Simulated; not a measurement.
(NaMe)2 ring (C2H6Na2). The state is a singlet with charge 0. Geometry r2SCAN-D4/def2-SVP; atoms count from 1.

```xyz
10

Na    0.041    1.339   -0.010
C    -0.422    0.028    2.031
Na   -0.067   -1.344    0.005
C     0.430   -0.030   -2.029
H     0.470    0.085    2.693
H    -1.057    0.874    2.382
H    -0.980   -0.846    2.439
H     0.033   -0.896   -2.607
H     0.038    0.827   -2.625
H     1.514   -0.037   -2.277
```

Estimate the Mulliken populations from the PBE0/def2-TZVP orbitals of the program.


| atom | charge (e) |
| --- | --- |
| Na1 | 0.72 |
| C2 | -1.08 |
| Na3 | 0.73 |
| C4 | -1.07 |
| H5 | 0.13 |
| H6 | 0.11 |
| H7 | 0.11 |
| H8 | 0.11 |
| H9 | 0.11 |
| H10 | 0.13 |
Mulliken values depend strongly on the basis.
